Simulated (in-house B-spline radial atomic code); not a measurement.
Successive ionisation energies of hassium; each step leads to the configuration of the next row (after the last: [Kr] 4d6). Dirac energy differences include first-order Breit, QED and recoil terms. NIST's values go from ground level to ground level; the uncertainty of those that are theory runs from under 0.1 % in few-electron ions to several per cent in heavy many-electron ones. Computed with an all-electron radial atomic-structure program (B-spline basis): Dirac-Hartree-Fock, average of the configuration, finite nuclei.

For ions that NIST doesn't list, the configuration is carried over from the isoelectronic series.

```csv
ion,configuration,ionisation energy (eV),tabulated value (eV),tabulated kind,computed minus tabulated (eV),highest orbital,largest mean radius (bohr)
Hs47+,[Kr] 4d10 4f14 5s1,2212.9,-,-,-,5s1/2,0.44856
Hs48+,[Kr] 4d10 4f14,2648.8,-,-,-,4f7/2,0.27581
Hs49+,[Kr] 4d10 4f13,2735.2,-,-,-,4f7/2,0.27435
Hs50+,[Kr] 4d10 4f12,2822.6,-,-,-,4f7/2,0.27291
Hs51+,[Kr] 4d10 4f11,?,-,-,-,?,?
Hs52+,[Kr] 4d10 4f10,?,-,-,-,?,?
Hs53+,[Kr] 4d10 4f9,3091.1,-,-,-,4f7/2,0.26948
Hs54+,[Kr] 4d10 4f8,3182.6,-,-,-,4f7/2,0.26837
Hs55+,[Kr] 4d10 4f7,3275.2,-,-,-,4f7/2,0.26727
Hs56+,[Kr] 4d10 4f6,3368.7,-,-,-,4f7/2,0.26617
Hs57+,[Kr] 4d10 4f5,3463.3,-,-,-,4f7/2,0.26507
Hs58+,[Kr] 4d10 4f4,3558.9,-,-,-,4f7/2,0.26397
Hs59+,[Kr] 4d10 4f3,3655.5,-,-,-,4f7/2,0.26287
Hs60+,[Kr] 4d10 4f2,3753.1,-,-,-,4f7/2,0.26178
Hs61+,[Kr] 4d10 4f1,3851.7,-,-,-,4f7/2,0.26069
Hs62+,[Kr] 4d10,?,?,tabulated theory,?,?,?
Hs63+,[Kr] 4d9,4480.0,4425,tabulated theory,55,4d5/2,0.25869
Hs64+,[Kr] 4d8,4571.5,4516,tabulated theory,55,4d5/2,0.25777
Hs65+,[Kr] 4d7,4663.6,4610,tabulated theory,54,4d5/2,0.25687
```

Fill in the row of Hs51+.

ionisation energy (eV): 2911.1; highest orbital: 4f7/2; largest mean radius (bohr): 0.27169.

Fill in the row of Hs52+.

ionisation energy (eV): 3000.6; highest orbital: 4f7/2; largest mean radius (bohr): 0.27058.

Fill in the row of Hs62+.

ionisation energy (eV): 4389.2; tabulated value (eV): 4339; computed minus tabulated (eV): 50; highest orbital: 4d5/2; largest mean radius (bohr): 0.25961.

Where a p, d or f electron is removed, the computed value is a mean over both j, so it misses the tabulated one by a part of the spin-orbit splitting; averaging over terms and missing correlation add to the gap, relatively most at low charge.

Time and hardware: 20 timed runs behind this took 0.65 to 3.5 s of wall time each (median 0.86 s), on one thread (processor not recorded).
